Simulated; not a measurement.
Calculated with an electronic-structure code (gas phase, PBE0-D4/def2-TZVP geometries, no zero-point term in ΔE). CBS: MP2 limit from def2 TZ/QZ plus the TZ coupled-cluster correction, frozen cores. This one scheme is used for every species. Functionals use def2-TZVPP. B3LYP here is the variant with VWN-RPA as its local correlation; programs differ in this. One conformer a species, not always the lowest.

`C=C[SiH]([SiH3])Cl` + `BO` → `BO[SiH]([SiH3])Cl` + `C=C`  (ligand exchange at the Si–C bond)

```tsv
level	ΔE (kcal/mol)	difference from CCSD(T)/CBS
r2SCAN-D4	-18.8	0.7
B3LYP-D4	-19.7	-0.2
ωB97X-V	-19.5	0.0
B2PLYP	-20.2	-0.7
PBE	-16.4	3.1
r2SCAN	-19.0	0.5
PBE0	-17.6	1.9
B3LYP	-20.3	-0.8
HF/def2-TZVPP	-24.2	-4.7
MP2/def2-TZVPP	-19.0	0.5
SCS-MP2/def2-TZVPP	-20.1	-0.6
CCSD/def2-TZVPP	-20.2	-0.7
CCSD(T)/def2-TZVPP	-19.4	0.1
HF/CBS(def2)	-24.6	-5.1
MP2/CBS(def2)	-19.2	0.3
CCSD/CBS(def2)	-20.3	-0.8
CCSD(T)/CBS	-19.5	0
```

Largest T1 diagnostic among the species: 0.014.

In def2-TZVPP, CCSD(T) changes the Hartree–Fock value by +4.8 kcal/mol (the triples alone add +0.8 kcal/mol) and MP2 changes it by +5.2 kcal/mol. From PBE to PBE0 (25 % exact exchange), in def2-TZVPP and without D4, ΔE moves by −1.1 kcal/mol.

CCSD(T)/CBS has its own doubt, a few kJ/mol and more with outer-core shells, so smaller differences from it don't rank the levels.

Wall-clock times of runs on species here (5 to 12 atoms): PBE0-D4/def2-TZVPP single point (4 runs), 0.5 to 4.2 s each; CCSD(T)/def2-TZVPP single point (4 runs), 2.5 s to 3.3 min each. They ran on 2 to 4 threads of various AMD EPYC, Arm Neoverse and Intel Xeon processors (where recorded). Some hosts were shared with other jobs. The program was a development build.
